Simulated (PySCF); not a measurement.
Inner-shell spinors of the heavy atoms in TcBr(CO)5, C₅BrO₅Tc

Geometry (Å), atoms numbered from 1 in this order:
```xyz
12

Tc    0.010   -0.007    0.079
Br   -0.016   -0.028    2.683
C     0.024    0.005   -1.842
O     0.029    0.012   -2.987
C     2.003    0.013    0.225
O     3.132    0.023    0.339
C    -1.984   -0.028    0.193
O    -3.114   -0.040    0.291
C    -0.012    1.985    0.225
O    -0.025    3.114    0.340
C     0.029   -2.001    0.200
O     0.038   -3.131    0.304
```

Calculated values (PySCF 2.14.0): core levels, PBE0/pcSseg-1 (x2c-TZVPall-2c with s functions decontracted on Br, x2c-TZVPall-2c with s functions decontracted on Tc), no solvent, finite nuclei, structure from PBE0-D3(BJ)/def2-SVP.

Spinor energies are not binding energies: they lack relaxation and carry the functional's self-interaction error, while the splittings of deep shells compare well with spectra.

Q: List the spinor energies −ε of Tc1 between 25 eV and 9 keV with their spin–orbit splittings (2c X2C, spin–orbit coupling included (SNSO)).

A: 
```tsv
shell	−ε (eV)	splitting (eV)
2s	3003.3	
2p1/2	2766.8	118.03
2p3/2	2648.8	
3s	531.1	
3p1/2	440.0	20.01
3p3/2	420.0	
3d3/2	258.95	3.77
3d5/2	255.18	
4s	77.01	
4p1/2	49.83	2.98
4p3/2	46.85
```

Q: List the spinor energies −ε of Br2 between 25 eV and 9 keV with their spin–orbit splittings (2c X2C, spin–orbit coupling included (SNSO)).

A: 
```
shell  −ε (eV)  splitting (eV)
   2s   1753.9                
2p1/2   1577.4           47.25
2p3/2   1530.2                
   3s   246.03                
3p1/2   184.30            6.93
3p3/2   177.38                
3d3/2    70.35            1.06
3d5/2    69.29
```

The PySCF run behind this (12 atoms in its input) took 17 min of wall time on one thread of Arm Neoverse V1, with a peak memory of 2.5 GiB. The host was shared with other jobs.
